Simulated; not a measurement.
Consider the formal exchange of groups at the Si–C bond: `C=C=C([SiH3])Cl` + `CO[Si](N)(F)Cl` → `CO[Si](N)([SiH3])Cl` + `C=C=C(F)Cl`.

Calculated with an electronic-structure code (gas phase, PBE0-D4/def2-TZVP geometries, no zero-point term in ΔE). CCSD(T)/CBS is the MP2 limit (def2-TZVPP, def2-QZVPP) plus CCSD(T) − MP2 in def2-TZVPP, frozen cores. DFT in def2-TZVPP. B3LYP here is the variant with VWN-RPA as its local correlation; programs differ in this. Each species was taken in one conformer, which may not be the lowest.

`C=C=C([SiH3])Cl`:

```xyz
10

C     1.429    1.673    0.355
C     0.379    0.908    0.384
C    -0.645    0.107    0.378
Si   -0.699   -1.489   -0.591
Cl   -2.077    0.489    1.304
H     1.529    2.460   -0.386
H     2.232    1.551    1.074
H    -0.917   -2.621    0.344
H     0.593   -1.644   -1.304
H    -1.824   -1.435   -1.558
```

`CO[Si](N)(F)Cl`:

Cartesian coordinates in Å:
```
C -0.105 -1.869 0.440
O -0.145 -0.475 0.669
Si 0.014 0.663 -0.465
N 0.205 2.142 0.298
F 1.227 0.231 -1.404
Cl -1.585 0.768 -1.729
H -0.091 -2.367 1.410
H -0.990 -2.197 -0.112
H 0.790 -2.155 -0.120
H 0.740 2.249 1.141
H -0.060 3.011 -0.128
```

`CO[Si](N)([SiH3])Cl`:

Z-matrix (Å, degrees):
```
C
O 1 1.414
H 1 1.094 2 110.5
H 1 1.094 2 111.3 3 -121.1
H 1 1.091 2 108.0 3 119.1
Si 2 1.630 1 124.8 3 75.9
Si 6 2.332 2 104.8 1 -178.6
N 6 1.705 2 111.6 1 53.6
Cl 6 2.072 2 110.7 1 -60.9
H 7 1.486 6 111.3 2 54.1
H 7 1.489 6 109.8 2 -66.7
H 7 1.488 6 109.2 2 174.6
H 8 1.006 6 121.1 2 -137.1
H 8 1.007 6 121.9 2 68.1
```

`C=C=C(F)Cl`:

```xyz
7

C    -1.202   -0.613    0.281
C    -0.066   -0.022    0.065
C     1.068    0.563   -0.168
F     1.780    1.174    0.775
Cl    1.813    0.640   -1.706
H    -2.143   -0.077    0.200
H    -1.250   -1.664    0.553
```

Problem. Is it downhill or uphill in electronic energy at CCSD(T)/CBS, and by how much? (Estimate.)

Solution. The calculation gave: Uphill: ΔE = +273.4 kJ/mol.

Problem. What do these levels give: PBE-D4, B3LYP-D4, ωB97M-V, PBE, PBE0, SCS-MP2/def2-QZVPP? (Estimate.)

Solution. The calculation gave: PBE-D4 229.5, B3LYP-D4 258.0, ωB97M-V 266.1, PBE 229.6, PBE0 246.0, SCS-MP2/def2-QZVPP 285.4 kJ/mol.

Largest T1 diagnostic among the species: 0.013.

In def2-TZVPP, CCSD(T) changes the Hartree–Fock value by −23.6 kJ/mol (the triples alone add −4.5 kJ/mol) and MP2 changes it by −7.0 kJ/mol. From PBE to PBE0 (25 % exact exchange), in def2-TZVPP and without D4, ΔE moves by +16.4 kJ/mol.

Wall times of runs on species here (7 to 14 atoms): PBE-D4/def2-TZVPP single point (4 runs), 2 to 2.9 s each on 2 to 4 threads, plus one NVIDIA H100 GPU for one of the runs; B97M-V/def2-TZVPP single point (2 runs), 10 to 11 s each on 2 to 4 threads; MP2/def2-QZVPP single point (4 runs), 3.6 to 26 s each on 2 to 4 threads, plus one NVIDIA H100 GPU for one of the runs; PBE0-D4/def2-TZVP vibrational analysis (2 runs), 2 to 2.9 min each on 2 to 4 threads. They ran on various AMD EPYC and Arm Neoverse processors. The hosts and some GPUs were shared, so the times are rough. The program was a development build.
